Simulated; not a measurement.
Born–Oppenheimer molecular dynamics of CH₄BF₃O (10 atoms, charge 0, multiplicity 1). It starts from a rough guess of a transition structure, not a stationary point.

These are results of UKS PBE-D4/STO-3G, not measurements.

```
ensemble                      : NVE (velocity Verlet)
time step                     : 0.5 fs
steps asked                   : 150
starting velocities drawn for : 600 K
seed                          : 439985
```

Frames 5 fs apart, positions in Å.

Velocities at 5 fs (Å/ps):

```
B -6.58 1.20 -5.68
O -7.77 3.89 -2.89
C 6.47 -5.42 2.51
F 9.49 6.05 2.27
F -1.60 -2.13 1.75
H 10.26 -14.99 17.21
F -3.81 -2.75 -0.54
H -14.70 3.45 1.73
H 22.40 -5.26 -14.87
H 21.91 -15.32 7.29
```

```xyz
10
Properties=species:S:1:pos:R:3 time_fs=5 energy_less_start_eV=0.175 T=432
B -0.297 1.198 0.643
O 0.225 0.152 -0.703
C 0.689 -1.169 -0.368
F 0.147 2.439 0.501
F -0.306 0.570 1.762
H -1.043 0.231 -0.743
F -1.797 0.954 -0.148
H 1.754 -1.001 0.053
H 0.003 -1.617 0.457
H 0.734 -1.832 -1.305
10
Properties=species:S:1:pos:R:3 time_fs=10 energy_less_start_eV=-0.047 T=646
B -0.344 1.204 0.581
O 0.175 0.183 -0.716
C 0.723 -1.194 -0.353
F 0.194 2.469 0.511
F -0.314 0.553 1.783
H -0.967 0.178 -0.715
F -1.801 0.941 -0.145
H 1.699 -1.044 0.070
H 0.128 -1.701 0.388
H 0.823 -1.854 -1.203
10
Properties=species:S:1:pos:R:3 time_fs=15 energy_less_start_eV=0.256 T=354
B -0.404 1.211 0.518
O 0.131 0.204 -0.723
C 0.749 -1.193 -0.332
F 0.230 2.481 0.515
F -0.322 0.538 1.796
H -1.036 0.143 -0.831
F -1.778 0.930 -0.131
H 1.798 -1.066 0.137
H 0.131 -1.827 0.428
H 0.877 -1.862 -1.264
10
Properties=species:S:1:pos:R:3 time_fs=20 energy_less_start_eV=0.230 T=378
B -0.440 1.217 0.519
O 0.105 0.192 -0.726
C 0.767 -1.181 -0.311
F 0.244 2.464 0.513
F -0.333 0.539 1.776
H -1.033 0.161 -0.898
F -1.748 0.928 -0.112
H 1.733 -1.004 0.121
H 0.155 -1.754 0.356
H 0.879 -1.693 -1.254
10
Properties=species:S:1:pos:R:3 time_fs=25 energy_less_start_eV=-0.048 T=647
B -0.434 1.220 0.578
O 0.110 0.158 -0.723
C 0.756 -1.125 -0.314
F 0.236 2.419 0.502
F -0.348 0.554 1.732
H -0.953 0.143 -0.832
F -1.731 0.939 -0.094
H 1.771 -0.857 0.168
H 0.068 -1.734 0.401
H 0.913 -1.639 -1.335
10
Properties=species:S:1:pos:R:3 time_fs=30 energy_less_start_eV=0.189 T=418
B -0.412 1.226 0.618
O 0.145 0.133 -0.717
C 0.736 -1.066 -0.331
F 0.215 2.366 0.485
F -0.360 0.561 1.701
H -1.030 0.070 -0.731
F -1.723 0.963 -0.074
H 1.650 -0.795 0.168
H 0.144 -1.662 0.340
H 0.976 -1.672 -1.205
10
Properties=species:S:1:pos:R:3 time_fs=35 energy_less_start_eV=0.208 T=400
B -0.408 1.218 0.585
O 0.151 0.149 -0.723
C 0.739 -1.043 -0.338
F 0.200 2.336 0.463
F -0.369 0.544 1.718
H -0.930 0.121 -0.671
F -1.721 0.993 -0.054
H 1.700 -0.793 0.251
H 0.130 -1.702 0.405
H 1.077 -1.796 -1.142
10
Properties=species:S:1:pos:R:3 time_fs=40 energy_less_start_eV=-0.171 T=765
B -0.429 1.170 0.542
O 0.144 0.197 -0.745
C 0.783 -1.092 -0.300
F 0.201 2.346 0.433
F -0.372 0.513 1.760
H -1.007 0.167 -0.808
F -1.724 1.024 -0.039
H 1.670 -0.834 0.250
H 0.133 -1.620 0.374
H 1.076 -1.734 -1.127
10
Properties=species:S:1:pos:R:3 time_fs=45 energy_less_start_eV=0.237 T=372
B -0.427 1.116 0.544
O 0.139 0.238 -0.770
C 0.817 -1.130 -0.260
F 0.204 2.365 0.403
F -0.371 0.485 1.793
H -1.004 0.181 -0.972
F -1.744 1.051 -0.038
H 1.768 -0.821 0.308
H 0.041 -1.647 0.419
H 1.040 -1.681 -1.243
10
Properties=species:S:1:pos:R:3 time_fs=50 energy_less_start_eV=0.339 T=274
B -0.401 1.105 0.581
O 0.149 0.247 -0.783
C 0.817 -1.131 -0.245
F 0.198 2.368 0.378
F -0.367 0.464 1.808
H -0.895 0.204 -0.963
F -1.771 1.069 -0.048
H 1.722 -0.860 0.277
H 0.119 -1.672 0.373
H 1.007 -1.653 -1.172
10
Properties=species:S:1:pos:R:3 time_fs=55 energy_less_start_eV=0.055 T=548
B -0.387 1.149 0.619
O 0.192 0.226 -0.769
C 0.779 -1.087 -0.268
F 0.184 2.350 0.365
F -0.358 0.449 1.805
H -1.046 0.207 -0.845
F -1.784 1.076 -0.060
H 1.749 -0.852 0.293
H 0.130 -1.744 0.424
H 1.060 -1.764 -1.163
10
Properties=species:S:1:pos:R:3 time_fs=60 energy_less_start_eV=0.232 T=376
B -0.387 1.194 0.642
O 0.216 0.189 -0.735
C 0.744 -1.053 -0.300
F 0.170 2.333 0.365
F -0.345 0.445 1.786
H -1.020 0.308 -0.657
F -1.777 1.068 -0.074
H 1.663 -0.838 0.246
H 0.148 -1.637 0.398
H 1.059 -1.742 -1.087
```

Of the whole run (75 fs, mean temperature of the second half 513 K): The conserved energy stayed within 0.22 meV per atom of its start (net change -0.049 meV per atom), so the integration is sound. A run of 0.075 ps of so small a system gives no equilibrium averages. The orbitals were unrestricted but ended closed-shell. Limits of this set-up: minimal basis.

Run time: 6.8 min on 1 thread of Arm Neoverse V2, on a shared host, peak memory 0.11 GiB.
